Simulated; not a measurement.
# Energy profile

The step: CH₅Al ([CH3][AlH2]) + C₂H₃N (CC#N) → C₃H₈AlN ([CH3][C]([CH3])[N][AlH2]); bonds formed: C2–C6; dative contacts that become bonds: Al1–N5; bonds broken: Al1–C2 (atoms numbered as in the saddle structure below).

Al1  (-0.992, -1.278, 0.934)
C2  (-0.300, 0.753, 0.853)
H3  (-2.562, -1.203, 0.735)
H4  (-0.278, -1.904, 2.202)
N5  (-0.066, -1.668, -0.693)
C6  (0.279, -0.517, -0.683)
C7  (1.066, 0.451, -1.469)
H8  (-0.916, 0.769, 1.768)
H9  (-0.724, 1.515, 0.202)
H10  (0.706, 1.026, 1.167)
H11  (1.860, 0.891, -0.866)
H12  (0.428, 1.254, -1.838)
H13  (1.500, -0.088, -2.313)
(Å)

Electronic energies by CCSD(T) at an estimated basis limit (MP2 extrapolated from triple and quadruple zeta, plus CCSD(T) − MP2 in triple zeta), on PBE0-D4/def2-TZVP structures; C$_{3}$H$_{8}$AlN, closed shell; no counterpoise correction. Computed with an electronic-structure code (basis: def2-TZVPP and def2-QZVPP); correlated methods freeze the cores. Extrapolation: Hartree–Fock as exp(−7.88 √X), correlation as X^−2.97.

Give the profile in kcal/mol, counted from the separated reactants. (An estimate is asked for; the value comes from the calculation.)

By the calculation:
```csv
point,kcal/mol
"separated: CH$_{5}$Al (linked as [CH3][AlH2]; Al1, C2, H3, H4, H8, H9, H10; singlet) + C$_{2}$H$_{3}$N (linked as [CH3][C][N]; N5, C6, C7, H11, H12, H13; singlet)",0.00
start structure,-20.65
saddle,8.05
end structure,-25.75
```

T1 diagnostic: at most 0.015.

For scale, one of the runs: CCSD(T)/def2-TZVPP, 278 basis functions, launched by `dft run in.yaml --threads 8 --pin off --events-out ev --progress --plain --max-ram 19148MiB`. Hardware: 8 CPU threads of an Intel Xeon Platinum 8488C, shared host. Wall time 57 s; peak host memory 7.8 GiB.
